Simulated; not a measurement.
Program: an electronic-structure code. Geometries: PBE0-D4/def2-TZVP. ΔE: electronic, gas phase. CBS: MP2 limit from def2 TZ/QZ plus the TZ coupled-cluster correction, frozen cores. This one scheme is used for every species. Functionals use def2-TZVPP. B3LYP here is the variant with VWN-RPA as its local correlation; programs differ in this. Each species was taken in one conformer, which may not be the lowest.

Consider the silylene formation by 1,1-elimination: `C[Si@H](O)[Si@H](O)F` → `C[SiH](O)F` + `O[SiH]`.

`C[Si@H](O)[Si@H](O)F`:

Cartesian coordinates in Å:
```
C 1.640 1.152 0.755
Si 0.577 -0.359 0.556
O 1.316 -1.389 -0.508
Si -1.551 0.079 -0.347
O -1.783 -1.224 -1.326
F -1.558 1.423 -1.227
H 1.728 1.696 -0.187
H 1.215 1.825 1.504
H 2.642 0.867 1.085
H 0.391 -1.014 1.886
H 0.727 -1.934 -1.034
H -2.706 0.236 0.581
H -2.639 -1.358 -1.738
```

`C[SiH](O)F`:

Z-matrix (Å, degrees):
```
C
Si 1 1.851
H 1 1.093 2 110.5
H 1 1.093 2 110.6 3 -119.8
H 1 1.093 2 111.4 3 119.7
O 2 1.634 1 113.2 3 179.7
F 2 1.601 1 107.2 3 -59.2
H 2 1.477 1 113.7 3 59.6
H 6 0.958 2 119.0 1 51.4
```

`O[SiH]`:

Z-matrix (Å, degrees):
```
O
Si 1 1.657
H 1 0.961 2 114.2
H 2 1.532 1 94.4 3 180.0
```

CCSD(T)/CBS gives +1.66 eV.

(1) Another level gave +1.83 eV. Which?
A. PBE-QIDH/def2-TZVPP
B. B3LYP-D4/def2-TZVPP
C. B3LYP/def2-TZVPP
D. CCSD(T)/def2-TZVPP

(2) What do rigid-rotor, harmonic-oscillator terms from PBE0-D4/def2-TZVP frequencies (298.15 K, 1 bar) make of the CCSD(T)/CBS value? (Estimate.)

Largest T1 diagnostic among the species: 0.016.

Answers

(1) A. PBE-QIDH 1.83, B3LYP 1.48, CCSD(T)/def2-TZVPP 1.59, B3LYP-D4 1.65 eV.

(2) Computed: ΔZPE = -0.08 eV, ΔH = +1.59 eV, ΔS = 149 J/(mol·K), ΔG = +1.13 eV. Modes under 50 cm⁻¹ make the entropy rough.

From PBE to PBE0 (25 % exact exchange), in def2-TZVPP and without D4, ΔE moves by +0.10 eV. Leaving LDA and LC-ωPBE aside and taking each functional with its dispersion term where it has one, the values, not all of them listed here, spread over 0.34 eV, from BLYP-D4 to r2SCAN0-D4. LDA lies +0.31 eV from PBE without D4.

CCSD(T)/CBS has its own doubt, a few kJ/mol and more with outer-core shells, so smaller differences from it don't rank the levels.

Wall times of runs on species here (4 to 13 atoms): BLYP-D4/def2-TZVPP single point (3 runs), 0.3 to 5.5 s each on 2 to 4 threads; r2SCAN0-D4/def2-TZVPP single point (3 runs), 0.7 to 14 s each on 2 to 4 threads; CCSD(T)/def2-TZVPP single point (3 runs), 1 to 54 s each on 2 to 4 threads, plus one NVIDIA H100 GPU for one of the runs; PBE0-D4/def2-TZVP vibrational analysis (3 runs), 6 s to 2.7 min each on 2 to 4 threads, plus one NVIDIA H100 GPU for one of the runs. The processor was Arm Neoverse V2 (where recorded). Some hosts and some GPUs were shared, and the program was a development build.
